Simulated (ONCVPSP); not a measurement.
# Eu (Z = 63): ONCV pseudisation with LDA (Perdew-Wang 92), scalar-relativistic reference atom.

europium (Eu), optimised norm-conserving Vanderbilt (ONCV), made with ONCVPSP 4.0.1 (LDA (Perdew-Wang 92), scalar-relativistic). Core [Kr], reference 4d10 4f7 5s2 5p6 6s2. Waves: 5s+6s: rc 2.65 bohr, ncon 4, nbas 7, qcut 5.6 1/bohr, 3 projectors, debl 1.6 Ha; 5p: rc 1.70 bohr, ncon 4, nbas 7, qcut 3.9 1/bohr, 1 projector; 4d: rc 0.95 bohr, ncon 5, nbas 9, qcut 18.3 1/bohr, 2 projectors, debl 1.4 Ha; 4f: rc 1.55 bohr, ncon 4, nbas 9, qcut 10 1/bohr, 1 projector. Local part: polynomial inside 0.85 bohr (lpopt 1, dvloc0 1 Ha). Core correction: none.

All-electron outer shells of the reference configuration (LDA (PZ), scalar-relativistic, ld1.x):

| shell | level (eV) | outermost node (bohr) | outermost maximum (bohr) |
| --- | --- | --- | --- |
| 4d | -134.70 | 0.27 | 0.57 |
| 5s | -44.79 | 0.67 | 1.23 |
| 5p | -23.87 | 0.72 | 1.41 |
| 6s | -3.77 | 1.66 | 3.56 |
| 4f | -2.91 | – | 0.59 |

**Question.** Does this generation succeed?

**Answer.** No. ONCVPSP 4.0.1 stopped with "sratom123: lschfb convergence ERROR n,l,iter= 4 3 4": the all-electron bound-state solver failed for one shell.

Cost: the ONCVPSP run behind this lasted 0.07 s of wall time on one thread (processor not recorded). The command was `oncvpsp.x < Eu.dat > Eu.out`.
